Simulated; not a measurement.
`N[C@@H](F)[Si@@H](F)Cl`. The species carries charge 0 and has multiplicity 1.

```tsv
atom	x (Å)	y (Å)	z (Å)
N1	-1.266	-0.349	0.687
C2	-0.491	-0.269	-0.478
F3	-0.951	0.691	-1.408
Si4	1.304	0.120	-0.034
F5	2.124	0.433	-1.356
Cl6	1.331	1.772	1.163
H7	-2.211	-0.673	0.533
H8	-1.266	0.503	1.232
H9	-0.537	-1.229	-1.006
H10	1.963	-0.998	0.667
```

Q: List the harmonic frequencies (cm⁻¹, unscaled) at PBE0-D4/def2-TZVP. (An estimate is asked.)

A: Computed: 59, 127, 138, 240, 315, 396, 440, 510, 542, 654, 748, 817, 829, 913, 967, 1102, 1230, 1323, 1396, 1672, 2277, 3054, 3549, 3640.

Q: Is this a minimum?

A: Yes, all 24 modes are real.

Q: Give the ideal-gas thermochemistry at 298.15 K and 1 bar (rigid rotor, harmonic oscillator; point group C1, symmetry number 1).

A: Zero-point energy 161.1 kJ/mol; H(298) − E = 183.1 kJ/mol; entropy 362.6 J/(mol·K), of which translation 169.7, rotation 118.3, vibration 74.7; G(298) − E = 75.0 kJ/mol. Modes under 100 cm⁻¹ are hindered rotations or soft bends, so the harmonic entropy is rough.

Q: And at 400, 500, 600, 800 and 1000 K?

A: 
```csv
T (K),H − E (kJ/mol),S (J/mol/K),G − E (kJ/mol)
400,195.7,398.8,36.2
500,209.8,430.3,-5.3
600,225.3,458.5,-49.8
800,259.3,507.3,-146.5
1000,296.2,548.4,-252.2
```

Wall-clock times of runs on this molecule (10 atoms): PBE0-D4/def2-TZVP relaxation, 34 s; PBE0-D4/def2-TZVP vibrational analysis, 3.1 min. They ran on 4 threads of Arm Neoverse V2. The hosts were shared, and the program was a development build.
